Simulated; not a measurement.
Harmonic frequencies (cm⁻¹) at PBE0-D4/def2-TZVP from the program: 67, 88, 158, 204, 209, 350, 360, 496, 564, 832, 854, 926, 930, 996, 1002, 1061, 1074, 1104, 1159, 1242, 1255, 1309, 1379, 1405, 1405, 1413, 1417, 1491, 1491, 1499, 1499, 2543, 2959, 2960, 3044, 3046, 3049, 3051, 3112, 3112, 3119, 3119.

Each molecule was computed in one conformer, which needn't be the lowest.

(1) Which molecule is it?
A. `BC(C)(C)C`
B. `CBC(C)C`
C. `BCC(C)C`
D. `CCBCC`

Answers

(1) D.

Wall times of runs on species here: PBE0-D4/def2-TZVP vibrational analysis (4 runs), 4.3 to 6.5 min each. They ran on 2 to 4 threads of AMD EPYC or Arm Neoverse V1 (where recorded), plus one NVIDIA H100 GPU for one of the runs. Some shared hosts and GPUs; development build.
